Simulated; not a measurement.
Question: Coherent X-ray form factor from a spherical all-electron density. All-electron calculation, scalar-relativistic Kohn-Sham, PW91, spin-polarised, spherical densities, point nucleus. Program: a radial shooting solver on a logarithmic mesh with Libxc functionals.

sin(theta)/lambda (1/angstrom)  f0 (electrons)
0.05                                    96.425
0.1                                     94.751
0.15                                    92.118
0.2                                     88.737
0.25                                    84.848
0.3                                     80.690
0.4                                     72.359
0.5                                     64.836
0.6                                     58.482
0.8                                     48.826
1                                       41.864
1.25                                    35.381
1.5                                     30.342
2                                       22.525

The species is in the configuration that NIST lists as its ground one. Which atom or ion scatters so?

Answer: The seaborgium ion Sg9+, [Rn] 5f11. Extrapolating in s^2 from the first two rows gives f0(0) = 97.0, near the electron count 97; among species with that count, the fall with angle is slower the higher Z, and the table is that of Z = 106; from so few rows the species is fixed only to a neighbour or two.

Timing: the run behind this took 0.31 s of wall time on one thread (processor not recorded).
